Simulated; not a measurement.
`BC(F)C[SiH3]` + `C=C=CN` → `BNC=C=C` + `FCC[SiH3]`  (ligand exchange at a B–C bond)

Isolated molecules relaxed with PBE0-D4/def2-TZVP; ΔE leaves out vibrations. CBS: MP2 limit from def2 TZ/QZ plus the TZ coupled-cluster correction, frozen cores. Functionals use def2-TZVPP. HSE06 is defined as in plane-wave codes. Each species was taken in one conformer, which may not be the lowest.

`BC(F)C[SiH3]`:

Cartesian coordinates in Å:
```
B -1.188 1.401 -1.024
C 0.161 0.677 -0.848
F 1.146 1.408 -0.182
C -0.369 -0.439 0.076
Si 0.998 -1.143 1.177
H -1.465 2.310 -0.301
H -1.990 0.948 -1.785
H 0.631 0.230 -1.726
H -1.169 -0.081 0.744
H -0.791 -1.248 -0.525
H 2.172 -1.500 0.339
H 0.469 -2.376 1.820
H 1.395 -0.186 2.236
```

`C=C=CN`:

```xyz
9

C    -1.288   -1.099   -0.816
C    -0.581   -0.248   -0.130
C     0.121    0.581    0.597
N     1.515    0.666    0.655
H    -1.695   -0.849   -1.793
H    -1.504   -2.097   -0.440
H    -0.401    1.241    1.287
H     1.854    1.612    0.748
H     1.978    0.193   -0.107
```

`BNC=C=C`:

Cartesian coordinates in Å:
```
B 0.297 -2.317 -0.394
N 0.176 -1.056 0.183
C -0.076 0.140 -0.497
C -0.187 1.315 0.063
C -0.299 2.490 0.608
H 0.515 -3.251 0.318
H 0.178 -2.418 -1.580
H 0.272 -0.944 1.182
H -0.181 0.033 -1.572
H -1.259 2.870 0.947
H 0.563 3.139 0.743
```

`FCC[SiH3]`:

```xyz
11

F    -0.081   -1.813    0.884
C    -1.011   -0.854    0.508
C    -0.348    0.497    0.387
Si    1.154    0.516   -0.752
H    -1.440   -1.173   -0.448
H    -1.800   -0.857    1.266
H    -1.081    1.210   -0.007
H    -0.053    0.864    1.375
H     2.308   -0.204   -0.160
H     0.801   -0.115   -2.053
H     1.553    1.928   -1.001
```

```csv
level,ΔE (kJ/mol),difference from CCSD(T)/CBS
LDA (SPW92),-157.6,1.2
BLYP-D4,-160.0,-1.2
r2SCAN0-D4,-157.3,1.5
ωB97X-V,-155.8,3.0
ωB97M-V,-156.1,2.7
revPBE,-156.3,2.5
PBE0,-157.8,1.0
HSE06,-157.9,0.9
BHLYP,-165.2,-6.4
CCSD/def2-SVP,-173.5,-14.7
CCSD(T)/def2-SVP,-174.0,-15.2
MP2/def2-TZVPP,-161.2,-2.4
SCS-MP2/def2-TZVPP,-162.8,-4.0
CCSD/def2-TZVPP,-161.1,-2.3
HF/CBS(def2),-167.0,-8.2
CCSD/CBS(def2),-159.3,-0.5
CCSD(T)/CBS,-158.8,0
```

Largest T1 diagnostic among the species: 0.014.

In def2-TZVPP, CCSD(T) changes the Hartree–Fock value by +6.3 kJ/mol (the triples alone add +0.5 kJ/mol) and MP2 changes it by +5.7 kJ/mol. At CCSD(T), def2-SVP lies −15.2 kJ/mol from the extrapolated value and def2-TZVPP −1.8 kJ/mol.

CCSD(T)/CBS has its own doubt, a few kJ/mol and more with outer-core shells, so smaller differences from it don't rank the levels.

Wall times of runs on species here (9 to 13 atoms): BLYP-D4/def2-TZVPP single point (4 runs), 1.9 to 4.7 s each; CCSD(T)/def2-SVP single point (4 runs), 2.8 to 11 s each; wB97X-V/def2-TZVPP single point (4 runs), 7 to 14 s each; B97M-V/def2-TZVPP single point (4 runs), 8.5 to 19 s each; PBE0-D4/def2-TZVP relaxation (4 runs), 34 to 96 s each; CCSD(T)/def2-TZVPP single point (4 runs), 61 s to 9.9 min each. They ran on 2 to 4 threads of Arm Neoverse V1 or Arm Neoverse V2 (where recorded). Some hosts were shared, and the program was a development build.
